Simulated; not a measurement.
Computed with an electronic-structure code on PBE0-D4/def2-TZVP structures; ΔE is electronic, products minus reactants. CBS: MP2 limit from def2 TZ/QZ plus the TZ coupled-cluster correction, frozen cores. Functionals use def2-TZVPP. Elements past krypton have def2 core potentials. For Ge, I outer-core shells are correlated without core-valence functions, which leaves a few kJ/mol of doubt a bond. Scalar relativity is left out up to krypton. One conformer a species, not always the lowest.

Consider the redistribution: `[OH][GeH2][I]` + `CS[SiH](C)S` → `[CH3][GeH2][I]` + `CS[SiH](O)S`.

```csv
level,ΔE (kJ/mol)
ωB97M-V,-60.0
r2SCAN,-58.6
HF/def2-TZVPP,-65.3
CCSD/def2-TZVPP,-62.8
```

(1) What does CCSD(T)/CBS give? (Estimate.)

Largest T1 diagnostic among the species: 0.011.

Results:

(1) The calculation gave: -63.3 kJ/mol. The listed levels differ from it by 3.3, 4.7, -2.0, 0.5 kJ/mol.

The D4 term adds +3.3 kJ/mol with B3LYP and +2.0 kJ/mol with PBE0; it sums over pairs of atoms, weighted by their polarisabilities, and B3LYP, whose exchange is more repulsive, gets the larger term. From PBE to PBE0 (25 % exact exchange), in def2-TZVPP and without D4, ΔE moves by −3.7 kJ/mol.

B3LYP here is the variant with VWN-RPA as its local correlation; programs differ in this.

CCSD(T)/CBS has its own doubt, a few kJ/mol and more with outer-core shells, so smaller differences from it don't rank the levels.

Wall times of runs on species here (6 to 13 atoms): PBE0-D4/def2-TZVPP single point (4 runs), 1.2 to 5.5 s each; wB97M-V/def2-TZVPP single point (4 runs), 4 to 19 s each; PBE0-D4/def2-TZVP relaxation (4 runs), 7.5 to 51 s each; CCSD(T)/def2-TZVPP single point (4 runs), 22 s to 4.7 min each. They ran on 4 threads of Arm Neoverse V1 or Intel Xeon 6975P-C (where recorded). Some hosts were shared, and the program was a development build.
